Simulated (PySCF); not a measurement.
Match each property card to its molecule.

Structures:
1. `C=C[C@@H]1C=C(C)[C@@H]1F`
2. `[SiH3]N([SiH3])[Si@H]([SiH3])Cl`
3. `N#CC1=CCC1=O`
4. `C[N]([GeH3])CCN`

Card P (geometry GFN2-xTB):
* Rotational constants A, B, C: 5.419, 2.210, 1.586 GHz
* Static isotropic polarisability (PBE0/def2-SVPD): 63.8 au
* Dipole moment (PBE0/def2-SVPD): 5.45 D
* Point group: Cs
* Lowest triplet excitation (Tamm–Dancoff) (TDA PBE0/def2-SVPD): 3.36 eV
* Isotropic shieldings of nuclei other than C and H, by class (GIAO PBE0/pcSseg-1): -64 (1 N), -277 (1 O) ppm

Card Q (geometry GFN2-xTB):
* Rotational constants A, B, C: 1.323, 0.904, 0.720 GHz
* Static isotropic polarisability (PBE0/def2-SVPD): 126.2 au
* HOMO energy (PBE0/def2-SVPD): -7.45 eV
* Point group: C1
* Isotropic shieldings of nuclei other than C and H, by class (GIAO PBE0/pcSseg-1): 262 (1 N), 345 (1 Si), 401 (2 Si), 467 (1 Si), 917 (1 Cl) ppm

Card R (geometry GFN2-xTB):
- Rotational constants A, B, C: 4.053, 1.400, 1.149 GHz
- Static isotropic polarisability (CAM-B3LYP/def2-SVPD): 82.7 au
- HOMO energy (CAM-B3LYP/def2-SVPD): -8.59 eV
- Point group: C1
- Dipole moment (CAM-B3LYP/def2-SVPD): 2.00 D
- Isotropic shieldings of nuclei other than C and H, by class (GIAO PBE0/pcSseg-1): 392 (1 F) ppm

Card S (geometry PBE0-D3(BJ)/def2-SVP):
* Rotational constants A, B, C: 2.907, 1.762, 1.253 GHz
* Static isotropic polarisability (CAM-B3LYP/def2-SVPD): 86.7 au
* Vertical ionisation energy (ΔSCF CAM-B3LYP/def2-SVPD): 7.82 eV
* 13C chemical shifts (computed TMS as zero) by class (GIAO PBE0/pcSseg-1): 59.1 (1 C), 40.9 (1 C), 39.7 (1 C) ppm
* Core binding energies (ΔSCF SCAN, pcX-2 on the ionised atom, pcseg-1 elsewhere, spin-free X2C): C1s 291.1, C1s 291.1, C1s 291.3, N1s 403.7, N1s 405.0 eV

Species are written as SMILES; each is one conformer at its optimised geometry, gas phase, non-relativistic unless stated; the electronic structure was computed with PySCF and density fitting. NMR classes are plain means over equivalent atoms (diastereotopic ones count apart unless rotation or inversion swaps them), as if these changed places fast.

Problem. Which card belongs to which structure?

Solution. P = 3, Q = 2, R = 1, S = 4. What ties each card to its structure:
- 1 (card R), C7H9F, monoisotopic mass 112.1 u, 8 heavy atoms: an asymmetric top with C = 1.149 GHz; polarisability 82.7 au for 60 electrons; dipole 2.00 D.
- 2 (card Q), ClH10NSi4, monoisotopic mass 171.0 u, 6 heavy atoms: an asymmetric top with C = 0.720 GHz, the lowest such constant on the cards; polarisability 126.2 au for 90 electrons.
- 3 (card P), C5H3NO, monoisotopic mass 93.0 u, 7 heavy atoms: point group Cs; an asymmetric top with C = 1.586 GHz, the highest such constant on the cards; polarisability 63.8 au for 48 electrons; dipole 5.45 D.
- 4 (card S), C3H12GeN2, monoisotopic mass 150.0 u, 6 heavy atoms: 3 C in 3 classes; core lines of C and N; the least shielded carbon (59.1 ppm) is an sp3 carbon bound to nitrogen; an asymmetric top with C = 1.253 GHz; polarisability 86.7 au for 76 electrons.

Cost: 10 timed runs behind this (inputs of 10 to 18 atoms) took 12 s to 1.9 min of wall time each (median 52 s), on one thread of various Arm Neoverse processors. For example: PBE0/pcSseg-1 NMR shielding (4 runs, 10 to 18 atoms), 12 to 53 s each; TDDFT PBE0/def2-SVPD (2 runs, 10 to 16 atoms), 16 to 51 s each; PBE0-D3(BJ)/def2-SVP geometry optimisation (18 atoms), 78 s; TDDFT CAM-B3LYP/def2-SVPD (2 runs, 17 to 18 atoms), 74 s to 1.9 min each. The times give a sense of scale, and aren't a controlled comparison. The hosts were shared, so the times are rough.
